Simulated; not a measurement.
Mo(NCO)F5 (MoCNOF₅), relaxed as a singlet with RKS PBE-D4/def2-SVP, starting from the GFN2-xTB geometry. Force threshold 0.02 eV/Å.

In the def2 sets Mo takes a core potential; there is no spin–orbit coupling.

Start:

```csv
atom,x (Å),y (Å),z (Å)
Mo1,0.267,0.184,-0.738
N2,-0.362,-0.246,0.979
C3,-0.755,-0.520,2.081
O4,-1.132,-0.782,3.134
F5,0.864,0.590,-2.357
F6,0.607,-1.496,-1.078
F7,-0.049,1.883,-0.475
F8,1.892,0.397,-0.132
F9,-1.332,-0.010,-1.415
```

(1) Estimate the energy that the relaxation releases and the steps that it takes.

(2) Does the start keep its bonding and symmetry?

(3) Predict the relaxed structure.

## Answers

(1) 25.7 kcal/mol, in 5 steps; 9.5 s on 2 threads of AMD EPYC 7R13 on a shared host. No frequencies were taken in this run, so the end may be a saddle point.

(2) By distances, no bond broke or formed. The bond that changes most is Mo1–F9, from 1.75 to 1.85 Å (atoms count from 1). Point group C4v at the start, C4v at the end, both within 0.05 Å.

(3) 
```xyz
9

Mo    0.274    0.189   -0.757
N    -0.371   -0.253    1.012
C    -0.775   -0.533    2.134
O    -1.162   -0.801    3.209
F     0.895    0.613   -2.451
F     0.635   -1.593   -1.107
F    -0.065    1.986   -0.468
F     1.994    0.410   -0.108
F    -1.424   -0.017   -1.465
```
Bond lengths: 5 × F–Mo 1.85 Å; 1 × Mo–N 1.93 Å; 1 × C–N 1.22 Å; 1 × C–O 1.17 Å.
